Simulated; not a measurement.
Results of a calculation; reference values are marked as such.
Species: Lr50+. Configuration: [Kr] 4d10 4f7. Code: a radial shooting solver on a logarithmic mesh with Libxc functionals. Model: scalar-relativistic Kohn-Sham, PBEsol, spin-polarised, spherical densities, finite nucleus; open shells are filled with parallel spins first (spin-orbit coupling, left out, can overturn this in heavy ions); Fermi nuclear charge, rms radius 5.95 fm (estimated from 0.836 A^(1/3) + 0.57 fm).

Radial electron density D(r) = 4 pi r^2 rho(r):

```
   r/bohr * D(r) (the largest magnitude, 209, reaches the edge; | marks zero)
 0.001005 |          *
 0.001267 |             *
 0.001611 |                 *
 0.002048 |                     *
 0.002603 |                          *
 0.003309 |                               *
 0.004207 |                                    *
 0.005348 |                                       *
 0.006798 |                                        *
 0.008573 |                                       *
   0.0109 |                                    *
  0.01385 |                                  *
  0.01761 |                                    *
  0.02239 |                                          *
  0.02846 |                                                  *
  0.03618 |                                                      *
    0.046 |                                                  *
  0.05801 |                                           *
  0.07375 |                                            *
  0.09375 |                                                   *
   0.1192 |                                                *
   0.1515 |                                 *
   0.1926 |                            *
   0.2448 |                                *
   0.3113 |                        *
   0.3925 |          *
    0.499 | *
   0.6344 *
   0.8064 *
```

D(r) has 4 maxima, at r = 0.00669, 0.0359, 0.101, 0.247 bohr, and minima at 0.0143, 0.0639, 0.185 bohr, inside which lie 1.80, 10.75, 30.13 electrons.

The run behind this took 0.2 s on one thread (processor not recorded).
